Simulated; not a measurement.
Valence configurations of the curium ion Cm3+ (all share [Rn]). Method: scalar-relativistic Kohn-Sham, PBE, spin-polarised, spherical densities, finite nucleus; open shells are filled with parallel spins first (spin-orbit coupling, left out, can overturn this in heavy ions); Fermi nuclear charge, rms radius 5.8153 fm; computed with a radial shooting solver on a logarithmic mesh with Libxc functionals. Energies are relative to 5f7; eigenvalues in eV for spin up.

5f7: E (eV) 0.000; moment (Bohr magnetons) 7; e(5f) -32.270
5f6.5 6d0.5: E (eV) 4.623; moment (Bohr magnetons) 7; e(5f) -34.347; e(6d) -24.554
5f6 6d1: E (eV) 9.862; moment (Bohr magnetons) 7; e(5f) -36.451; e(6d) -25.406
5f6 7p1: E (eV) 17.801; moment (Bohr magnetons) 7; e(5f) -39.795; e(7p) -19.465
5f5 7p2: E (eV) 40.930; moment (Bohr magnetons) 7; e(5f) -47.529; e(7p) -21.641
5f6 7s1: E (eV) 10.670; moment (Bohr magnetons) 7; e(5f) -38.414; e(7s) -25.792
5f5.5 6d0.5 7p1: E (eV) 24.218; moment (Bohr magnetons) 7; e(5f) -41.966; e(6d) -28.546; e(7p) -19.756
5f4.5 6d0.5 7p2: E (eV) 49.296; moment (Bohr magnetons) 7; e(5f) -49.779; e(6d) -32.442; e(7p) -21.887
5f4 6d1 7s2: E (eV) 43.706; moment (Bohr magnetons) 5; e(5f) -49.371; e(6d) -31.104; e(7s) -28.251
5f5 7s2: E (eV) 26.762; moment (Bohr magnetons) 5; e(5f) -44.848; e(7s) -27.279

NIST lists [Rn] 5f7 as the ground configuration; this level of theory agrees among the configurations tried. The energies are those of spherical high-spin densities, not of single terms.

Run times: 10 timed runs behind this took 0.36 to 0.41 s of wall time each (median 0.36 s), on one thread (processor not recorded).
